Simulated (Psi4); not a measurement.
CdI2 (SMILES [I][Cd][I]), singlet, geometry from GFN2-xTB (bent here, whereas the free molecule is linear and has no dipole moment) (core potentials on Cd, I).

Here is a job for Psi4.
```
memory 2 GB

molecule mol {
0 1
Cd   -0.452711    0.220262    0.313136
I     0.020976    1.798468   -1.743063
I     0.389026   -1.997951    1.459468
}

set {
  basis def2-svp
  reference rks
}

energy('svwn')
print_variables()
```

Question: Predict the nuclear repulsion energy from SVWN/def2-SVP (Psi4 1.11).

Answer: 267.2359 Eh

Question: Estimate the total energy that SVWN/def2-SVP returns for this input.

Answer: -763.5172 Eh

Question: What dipole moment does SVWN/def2-SVP give at this bent geometry?

Answer: 1.64 D

Question: What is the computed number of basis functions (SVWN/def2-SVP)?

Answer: 83
